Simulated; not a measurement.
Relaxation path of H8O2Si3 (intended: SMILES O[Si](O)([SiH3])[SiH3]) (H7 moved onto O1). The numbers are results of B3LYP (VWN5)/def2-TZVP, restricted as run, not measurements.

```xyz
13

O     -0.1564    -1.5620     1.1714
Si     0.0571    -0.5931    -0.2291
O      0.3497    -1.6022    -1.5867
Si     1.7943     0.7756     0.0762
Si    -1.7795     0.6283    -0.5811
H     -0.9151    -2.1589     0.9504
H      0.6698    -1.3978     1.7465
H      3.0078    -0.0200     0.3127
H      1.5340     1.6392     1.2373
H      1.9733     1.6057    -1.1241
H     -1.5877     1.4570    -1.7804
H     -2.0171     1.4943     0.5830
H     -2.9301    -0.2660    -0.7761
```
Charge 0, spin multiplicity 1.

Energy above the end point at the optimiser's evaluations (trial steps that it rejected included):

```
evaluation | kcal/mol
        1 | ############################## 51.88
        3 | ##### 8.72
        5 | # 1.03
        7 |  0.51
        9 |  0.10
       12 |  0.06
       14 |  0.06
       16 |  0.05
       18 |  0.05
       20 |  0.04
       22 |  0.03
       24 |  0.02
       26 |  0.01
       28 |  0.01
       30 |  0.01
       33 |  0.00
       35 |  0.00
       37 |  0.00
       39 |  0.00
       41 |  0.00
```

Distances along the way (Å):

| evaluation | O3–H7 | O1–H7 |
|---|---|---|
| 1 | 3.35 | 1.02 |
| 9 | 3.34 | 0.97 |
| 17 | 3.32 | 0.97 |
| 25 | 3.30 | 0.97 |
| 33 | 3.29 | 0.97 |
| 41 | 3.29 | 0.97 |

Outcome: it keeps the bonding that the shown geometry already has, which is not the intended one; minimum (C1). Another start of this set ends 47.2 kcal/mol lower at this level (the intended structure, SMILES O[Si](O)([SiH3])[SiH3]; Cs).
